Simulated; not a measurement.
## Abstraction of Br: CHBrI2 + CHBrCl → CHI2 + CHBr2Cl

Species: CHBrI2 (bromodiiodomethane) `BrC(I)I`, singlet; CHBrCl `Cl[CH]Br`, doublet; CHI2 `I[CH]I`, doublet; CHBr2Cl (chlorodibromomethane) `ClC(Br)Br`, singlet. A radical takes Br: the energy is the difference in strength between two C–Br bonds in different surroundings.

Shapes, held fixed at every level: PBE0-D4/def2-TZVP. Programs: an electronic-structure code. The zero-point and thermal change to 298 K, harmonic and unscaled (PBE0-D4/def2-TZVP), is -0.2 kJ/mol.

```json
{"level": "SPW92/def2-TZVPP", "kind": "LDA", "ΔH(298 K) (kJ/mol)": "-3.4", "less CCSD(T)/def2-TZVPP": "+0.4", "core time (sum over the molecules)": "24 s"}
{"level": "r2SCAN-D4/def2-TZVPP", "kind": "meta-GGA", "ΔH(298 K) (kJ/mol)": "-2.8", "less CCSD(T)/def2-TZVPP": "+1.0", "core time (sum over the molecules)": "92 s"}
{"level": "B3LYP-D4/def2-TZVPP", "kind": "global hybrid", "ΔH(298 K) (kJ/mol)": "-1.1", "less CCSD(T)/def2-TZVPP": "+2.7", "core time (sum over the molecules)": "73 s"}
{"level": "PBE0-D4/def2-TZVPP", "kind": "global hybrid", "ΔH(298 K) (kJ/mol)": "-1.3", "less CCSD(T)/def2-TZVPP": "+2.5", "core time (sum over the molecules)": "53 s"}
{"level": "r2SCAN0-D4/def2-TZVPP", "kind": "global hybrid", "ΔH(298 K) (kJ/mol)": "-2.3", "less CCSD(T)/def2-TZVPP": "+1.5", "core time (sum over the molecules)": "1.9 min"}
{"level": "wB97X-V/def2-TZVPP", "kind": "range-separated hybrid", "ΔH(298 K) (kJ/mol)": "-2.0", "less CCSD(T)/def2-TZVPP": "+1.8", "core time (sum over the molecules)": "2.4 min"}
{"level": "B2PLYP/def2-TZVPP", "kind": "double hybrid", "ΔH(298 K) (kJ/mol)": "-1.9", "less CCSD(T)/def2-TZVPP": "+1.9", "core time (sum over the molecules)": "98 s"}
{"level": "CCSD(T)/def2-TZVPP", "kind": "coupled cluster or CI", "ΔH(298 K) (kJ/mol)": "-3.8", "less CCSD(T)/def2-TZVPP": "0.0", "core time (sum over the molecules)": "30 min"}
```

The highest level, CCSD(T)/def2-TZVPP, gives ΔH(298 K) = -3.8 kJ/mol; the levels span -3.8 to -1.1. That is about zero within the method's error. The column of differences is taken from that level and isn't an error. No measured value is set beside it here. Spin contamination: CHI2 (⟨S²⟩ up to 0.78). Open shells run unrestricted. For atoms past krypton def2 sets carry core potentials with scalar relativity. Relativity is left out for Br. Outer-core shells of Br, I are correlated, in sets that cover them unevenly. Core time is wall time times threads, on shared x86 and Arm servers, and rough.

Time and hardware: 36 timed runs behind this (inputs of 4 to 5 atoms) needed 0.95 s to 4.8 min of wall time each (median 7 s), on 2 to 4 threads of Arm Neoverse V1 (where recorded). For example: PBE0-D4/def2-TZVPP single point (4 runs), 2.6 to 5 s each; B3LYP-D4/def2-TZVPP single point (4 runs), 3.9 to 7.5 s each; r2SCAN-D4/def2-TZVPP single point (4 runs), 4.4 to 8 s each; wB97X-V/def2-TZVPP single point (4 runs), 6.5 to 12 s each; PBE0-D4/def2-TZVP vibrational analysis (4 runs), 47 s to 2.7 min each; CCSD(T)/def2-TZVPP single point (4 runs), 25 s to 4.8 min each. The times give a sense of scale, and aren't a controlled comparison. Some hosts were shared, so the times are rough. The program was a development build.
